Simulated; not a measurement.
Consider the ligand exchange at the Si–O bond: `O=CO[SiH2][SiH2]O` + PH₃ → `O[SiH2][SiH2]P` + `O=CO`.

Calculated with an electronic-structure code (gas phase, PBE0-D4/def2-TZVP geometries, no zero-point term in ΔE). CBS: MP2 limit from def2 TZ/QZ plus the TZ coupled-cluster correction, frozen cores. This one scheme is used for every species. Each species was taken in one conformer, which may not be the lowest.

```
            species  CCSD/CBS(def2) energy (Eh)
`O=CO[SiH2][SiH2]O`                  -845.37773
                PH₃                  -342.71583
   `O[SiH2][SiH2]P`                  -998.49083
             `O=CO`                  -189.57721
```

Q: Work out ΔE.

A: ΔE = (-998.49083) + (-189.57721) − (-845.37773) − (-342.71583) = 0.02552 Eh = +67.0 kJ/mol. CCSD(T)/CBS gives +65.7 kJ/mol.

Largest T1 diagnostic among the species: 0.016.

From PBE to PBE0 (25 % exact exchange), in def2-TZVPP and without D4, ΔE moves by +3.1 kJ/mol. In def2-TZVPP, CCSD(T) changes the Hartree–Fock value by −12.1 kJ/mol (the triples alone add −1.3 kJ/mol) and MP2 changes it by −12.9 kJ/mol.

Wall-clock times of runs on species here: PBE0-D4/def2-TZVP vibrational analysis (2 runs), 8.5 to 51 s each. They ran on 2 threads of AMD EPYC (where recorded). Some shared hosts; development build.
